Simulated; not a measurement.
Charge is removed step by step from the 7s down level of neutral copernicium, starting from [Rn] 5f14 6d10 7s(up 1, down 1). Method: scalar-relativistic Kohn-Sham, PBEsol, spin-polarised, spherical densities, finite nucleus; Fermi nuclear charge, rms radius 6.07 fm (estimated from 0.836 A^(1/3) + 0.57 fm); computed with a radial shooting solver on a logarithmic mesh with Libxc functionals.

removed (e)  E - E(0) (eV)  eigenvalue (eV)  E minus straight line (eV)
0                    0.000           -9.318                       0.000
0.125                1.225          -10.292                      -0.436
0.25                 2.572          -11.275                      -0.750
0.375                4.042          -12.269                      -0.940
0.5                  5.637          -13.271                      -1.005
0.625                7.358          -14.282                      -0.945
0.75                 9.205          -15.301                      -0.758
0.875               11.181          -16.327                      -0.443
1                   13.285          -17.360                       0.000

Removing the whole electron costs 13.285 eV by Delta-SCF, against 9.318 eV from minus the eigenvalue at the starting occupation. Slater's transition state (half an electron removed) gives 13.271 eV. Integrating minus the eigenvalue over the occupation (Janak's theorem) gives 13.294 eV. In this scalar-relativistic scheme the density is built from large components alone, so the theorem holds only approximately. The mean slope of the eigenvalue, de/dn, is 8.04 eV per electron.

Cost: 9 timed runs behind this took 0.41 to 0.51 s of wall time each (median 0.45 s), on one thread (processor not recorded).
